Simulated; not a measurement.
A set of 12 reactions (group exchange), with CCSD(T)/CBS values in kJ/mol:

| reaction | ΔE |
| --- | --- |
| `[Cl][Al]1[CH2][S]1` + CH₄ → `[CH3][Al]1[CH2][S]1` + HCl | 149.6 |
| `[Cl][Ga]([Cl])[SeH]` + `C=CCC` → `C=[CH][Ga]([Cl])[Cl]` + `CC[SeH]` | 106.9 |
| `[CH3][AlH][S][SiH3]` + `CSCS` → `[SiH3]CSCS` + `[CH3][AlH][SH]` | 74.1 |
| `F[Si]1(F)CS1` + CH₄ → `C[Si]1(F)CS1` + H–F | 123.7 |
| `[SiH3]/C=C/Cl` + `C=CO[SiH2]F` → `C=CO[SiH2][SiH3]` + `F/C=C/Cl` | 257.8 |
| `[NH2][Sc]([OH])[O][SiH3]` + `[BH2][AlH][SiH3]` → `[SiH3][BH][AlH][SiH3]` + `[NH2][Sc]([OH])[OH]` | 117.8 |
| `S[SiH2]BCCl` + `[AlH3]` → `[AlH2][BH]CCl` + `[SiH3]S` | 23.6 |
| `C[B](C)[GeH3]` + `[F][AlH2]` → `C[B]([GeH3])[AlH][F]` + CH₄ | 26.7 |
| `CBC#CCC` + `CB(C)[SiH3]` → `CBB(C)[SiH3]` + `CC#CCC` | 93.5 |
| `BCC(O)=S` + `C=NBF` → `B/C=N\BF` + `CC(O)=S` | -21.0 |
| `F[SiH]1C[N]1[GeH3]` + `BC=O` → `O=C[BH][GeH3]` + `F[SiH]1CN1` | 23.9 |
| `C[Se][AlH][OH]` + `[F][InH][F]` → `C[Se][In]([F])[F]` + `[OH][AlH2]` | 19.5 |

Computed with an electronic-structure code on PBE0-D4/def2-TZVP structures; ΔE is electronic, products minus reactants. CCSD(T)/CBS adds triple-zeta CCSD(T) − MP2 to the extrapolated MP2 energy (def2 sets, frozen cores). This one scheme is used for every species. Double bonds are as drawn, so ΔE can hold a change between cis and trans. DFT in def2-TZVPP. B3LYP here is the variant with VWN-RPA as its local correlation; programs differ in this. def2 core potentials past Kr. For Ga, Ge, In, Sc, Se outer-core shells are correlated without core-valence functions, which leaves a few kJ/mol of doubt a bond. Scalar relativity is left out up to krypton. Each species was taken in one conformer, which may not be the lowest. Close contacts that the SMILES don't draw, and that count in the energies: Cl···B 2.14 Å in `S[SiH2]BCCl`; Cl···B 2.18 Å in `[AlH2][BH]CCl`; N···B 1.97 Å in `B/C=N\BF`.

Question: Give the mean, mean absolute and largest difference (level minus CCSD(T)/CBS, kJ/mol) for: r2SCAN-D4, PBE0-D4, B3LYP-D4, ωB97X-V, ωB97M-V, B2PLYP, r2SCAN, PBE0, B3LYP, CCSD/def2-TZVPP, CCSD(T)/def2-TZVPP, HF/def2-QZVPP, SCS-MP2/def2-QZVPP, MP2/CBS(def2). (Best estimate.)

Answer: Computed: 
| level | mean | mean absolute | largest |
| --- | --- | --- | --- |
| r2SCAN-D4 | -0.9 | 5.4 | -15.7 |
| PBE0-D4 | -5.0 | 7.7 | -28.6 |
| B3LYP-D4 | -0.3 | 3.4 | -15.6 |
| ωB97X-V | -0.9 | 3.6 | -18.2 |
| ωB97M-V | 0.6 | 2.6 | -7.7 |
| B2PLYP | 1.6 | 3.0 | 9.8 |
| r2SCAN | -1.0 | 5.7 | -15.3 |
| PBE0 | -5.1 | 7.7 | -27.8 |
| B3LYP | -0.7 | 4.6 | -14.8 |
| CCSD/def2-TZVPP | 1.2 | 2.8 | 5.1 |
| CCSD(T)/def2-TZVPP | -0.1 | 1.7 | -5.0 |
| HF/def2-QZVPP | 11.2 | 13.4 | 32.1 |
| SCS-MP2/def2-QZVPP | 4.5 | 5.1 | 13.1 |
| MP2/CBS(def2) | 3.9 | 5.5 | 18.6 |

The largest T1 diagnostic in the set is 0.021, for `BC=O` (customary mark 0.02).

CCSD(T)/CBS is a level of theory with its own doubt, and the functionals carry their triple-zeta basis error, so these figures describe this set and don't rank the functionals.

Wall-clock times of runs on species here (2 to 15 atoms): PBE0-D4/def2-TZVPP single point (46 runs), 0.15 to 17 s each on 2 to 4 threads, plus one NVIDIA H100 GPU for one of the runs; r2SCAN-D4/def2-TZVPP single point (46 runs), 0.5 to 20 s each on 2 to 4 threads, plus one NVIDIA H100 GPU for one of the runs; B97M-V/def2-TZVPP single point (36 runs), 0.45 to 16 s each on 2 to 4 threads, plus one NVIDIA H100 GPU for one of the runs; wB97M-V/def2-TZVPP single point (46 runs), 0.55 to 43 s each on 2 to 4 threads, plus one NVIDIA H100 GPU for one of the runs; PBE0-D4/def2-TZVP relaxation (46 runs), 0.65 s to 3.3 min each on 2 to 4 threads, plus one NVIDIA H100 GPU for one of the runs; PBE0-D4/def2-TZVP vibrational analysis (36 runs), 1.2 s to 4.2 min each on 2 to 4 threads, plus one NVIDIA H100 GPU for one of the runs. They ran on various AMD EPYC, Arm Neoverse and Intel Xeon processors (where recorded). Some hosts and some GPUs were shared, and the program was a development build.
